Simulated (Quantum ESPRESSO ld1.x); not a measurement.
Values are calculated unless marked as measured or tabulated.
Fr II, 86 electrons, occupied as [Rn]. Level of theory: scalar-relativistic Kohn-Sham, PBE, spin-unpolarised, spherical densities, point nucleus (ld1.x of Quantum ESPRESSO 7.5).

Unscreened Slater integrals over Kohn-Sham orbitals (eV). Empty in this configuration: 7s.

\begin{tabular}{lr}
integral & value \\ \hline
F0(6p,6p) & 10.970 \\
F2(6p,6p) & 5.9589 \\
F0(6p,6s) & 12.124 \\
G1(6p,6s) & 7.4657 \\
F0(6p,5d) & 13.520 \\
F2(6p,5d) & 4.2938 \\
G1(6p,5d) & 1.3893 \\
G3(6p,5d) & 1.2631 \\
F0(6p,5p) & 13.826 \\
F2(6p,5p) & 3.5049 \\
G0(6p,5p) & 0.58433 \\
G2(6p,5p) & 0.79914 \\
F0(6p,7s) & 6.4319 \\
G1(6p,7s) & 0.71635 \\
F0(6s,6s) & 13.910 \\
F0(6s,5d) & 16.463 \\
G2(6s,5d) & 3.0348 \\
F0(6s,5p) & 17.007 \\
G1(6s,5p) & 1.3921 \\
F0(6s,7s) & 6.6068 \\
G0(6s,7s) & 0.28145 \\
F0(5d,5d) & 23.693 \\
F2(5d,5d) & 12.530 \\
F4(5d,5d) & 8.4734 \\
F0(5d,5p) & 25.836 \\
F2(5d,5p) & 13.374 \\
G1(5d,5p) & 16.541 \\
G3(5d,5p) & 10.386 \\
F0(5d,7s) & 6.8692 \\
G2(5d,7s) & 0.25120 \\
F0(5p,5p) & 28.832 \\
F2(5p,5p) & 15.582 \\
F0(5p,7s) & 6.9323 \\
G1(5p,7s) & 0.14422 \\
F0(7s,7s) & 5.2742 \\
\end{tabular}

Run time: the calculation behind this took 0.91 s of wall time on one thread (processor not recorded).
